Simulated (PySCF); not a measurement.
**Shifts of the heteroatoms**

Cartesian coordinates in Å; atom numbers follow the order of the lines, from 1:
```xyz
15

F    -2.719   -1.688   -0.094
C    -2.228   -0.434   -0.067
F    -3.063    0.310   -0.815
F    -2.366    0.000    1.201
Si   -0.388   -0.351   -0.700
C     0.528    1.271   -0.281
C     1.656    0.453    0.370
Cl    2.986    0.230   -0.792
C     0.922   -0.880    0.584
H    -0.401   -0.894   -2.053
H     0.027    1.894    0.459
H     0.863    1.914   -1.089
H     2.099    0.893    1.263
H     1.533   -1.755    0.387
H     0.547   -0.955    1.605
```

- GFN2-xTB structure
- σ from GIAO-PBE0/pcSseg-1
- program: PySCF 2.14.0 with density-fitted response routines
- single conformer, isolated molecule, equivalent nuclei averaged, no relativistic terms

Question: What are the 19F shifts?

Answer: 
```csv
atoms,environment,σ (ppm),δ (ppm)
F1/F3/F4,fluorine of a CF3 group,247.9,-63.1
```

Shieldings were converted by a linear fit to measured shifts: 19F (scatter 6.0 ppm rms, 7.0 ppm with the 5 outliers that the fit left out vs CFCl3, solution or neat liquid, with a term for F on sp3 carbon). A few per cent of atoms miss by over 2 rms, more outside the fitted compound classes.

On a 600 MHz spectrometer 19F resonates near 564.6 MHz, so 1 ppm is 564.6 Hz.

Question: What are the 29Si shifts?

Answer: 
```csv
atoms,environment,σ (ppm),δ (ppm)
Si5,"silicon bonded to 3 C, H, in a 4-membered ring",357.6,-14.0
```

Shieldings were converted by a linear fit to measured shifts: 29Si (scatter 8.9 ppm rms, 25.8 ppm with the 6 outliers that the fit left out vs TMS, solution or neat liquid). Occasional misses reach two or three times the rms, and more in compound classes unlike the fitted ones.

On a 300 MHz spectrometer 29Si resonates near 59.6 MHz, so 1 ppm is 59.6 Hz.

Run time: the PBE0/pcSseg-1 NMR shielding run behind this (15 atoms in its input) took 60 s on one thread of Arm Neoverse N1, with a peak memory of 0.86 GiB. The host was shared with other jobs.
